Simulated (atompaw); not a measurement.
## Building the PAW (atompaw) potential for Yb (PBE, scalar-relativistic).

The input file (atompaw 4.2.0.5):

```
Yb 70
GGA-PBE scalarrelativistic loggrid 2001 logderivrange -6 5 276
6 6 5 4 0 0
6 0 1.5
6 1 0.5
5 2 0
0 0 0
c
c
c
c
v
v
c
c
c
v
v
c
c
v
v
3
3.00 2.75 2.65 2.90
n
n
y
0.3
n
y
3.45
n
custom polynom vanderbiltortho besselshape
4 0.5 ultrasoft
1.30
1.80
2.15
3.00
2.85
3.00
0.65
0.65
PWSCFOUT
UPFDX 0.0125d0 UPFXMIN -7.d0 UPFZMESH 70.d0
END
```

Command:

```bash
atompaw < Yb.input > Yb.log
```

The program printed (summary file):

```
[... start of the log left out ...]
         rc =    3.0029675806369642
        irc =         1519
   rc_shape =    2.7673186929148286
    rc_vloc =    2.6565219303756553
    rc_core =    2.9024352794252883
   Vloc: Non norm-conserving form with l= 4;e=   5.0000E-01
   Projector type: polynomial pseudization + Vanderbilt ortho.
   Bessel compensation charge shape zeroed at   2.7673E+00

 Number of basis functions     8
 No.   n  nodes  l      Energy         Cp coeff         Occ
  1    5    4    0   -0.4099191E+01  0.1500149E+01  0.2000000E+01
  2    6    5    0   -0.3231051E+00  0.5683031E+03  0.1500000E+01
  3    5    3    1   -0.2077395E+01 -0.6151213E+00  0.6000000E+01
  4    6    4    1   -0.1081516E+00  0.4017776E+02  0.5000000E+00
  5    5    2    2   -0.8975266E-01  0.2476357E+03  0.0000000E+00
  6  999    3    2    0.3000000E+00  0.9105475E+01  0.0000000E+00
  7    4    0    3   -0.2816021E+00 -0.2470811E+00  0.1400000E+02
  8  999    1    3    0.3450000E+01 -0.1348309E-01  0.0000000E+00

 Eigenvalues of overlap operator (in the basis of projectors):
    1       -2.31477167E+03
    2        2.13369774E-01
    3        2.25406646E-01
    4        7.33697664E-01
    5        1.60833921E+00
    6        1.71603150E+00
    7        4.24794342E+02
    8        9.00641156E+02

The overlap operator has at least one negative eigenvalue!
It might be not positive definite...
Program is stopping.
This probably means that your projectors are too similar
or that your PAW basis is incomplete.
Advice: try to change your input parameters (f.i. : reference energies).
```

The run stopped because the overlap operator built from these waves and projectors is not positive definite.

The run took about 2.5 min on one core of a shared server CPU.
